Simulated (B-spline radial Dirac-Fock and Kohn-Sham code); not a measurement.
## Hs: eigenvalues, ΔSCF and the reference

System: the free hassium atom in the configuration [Rn] 5f14 6d6 7s1 7p1 (not the ground configuration).

The density-functional columns are spherical, spin-unpolarised Dirac-Kohn-Sham results without Breit or QED terms: −ε is minus the orbital energy of the initial state and ΔSCF the difference of two total energies. The reference in the last column comes from Dirac-Fock (average of configuration) total-energy differences with a finite nucleus, the Breit interaction including its frequency dependence, and self-energy and vacuum-polarisation corrections. All numbers are from a radial B-spline solver, in eV; a selection of levels is shown. For the 1s level of heavy atoms much of the gap between ΔSCF and the reference is the Breit and QED part, -1318.5 eV here; for other levels the error of the functional can be larger.

```csv
level,LDA −ε,LDA ΔSCF,Dirac-Fock
1s,173352.5,174383.4,173038.5
2s,34601.3,34803.2,34772.5
2p1/2,33662.5,33937.7,33714.8
2p3/2,24840.1,25023.8,24997.3
3s,9168.9,9227.6,9303.7
3p1/2,8713.2,8778.6,8812.2
3p3/2,6598.4,6649.1,6707.7
3d3/2,5879.4,5942.0,5961.6
3d5/2,5501.2,5559.5,5589.0
4s,2557.9,2581.9,2640.7
4p1/2,2337.8,2362.3,2406.2
4p3/2,1744.2,1764.7,1811.3
4d3/2,1398.9,1420.0,1449.3
4d5/2,1299.3,1319.5,1349.4
4f5/2,844.6,866.7,872.3
4f7/2,815.7,837.5,844.1
5s,635.4,646.8,670.4
5p1/2,539.2,550.4,567.5
5p3/2,373.7,383.5,405.4
5d3/2,233.0,242.4,254.2
5d5/2,209.2,218.2,230.3
5f5/2,46.98,54.80,53.12
5f7/2,42.47,50.16,48.71
6p1/2,73.73,79.89,81.29
6p3/2,43.12,48.51,49.87
6d,7.27,11.51,9.77
7s,9.41,12.90,11.38
7p,2.51,4.91,4.00
```

Values without a named source are computed, but for edge energies of neutral atoms, which are taken from tables.
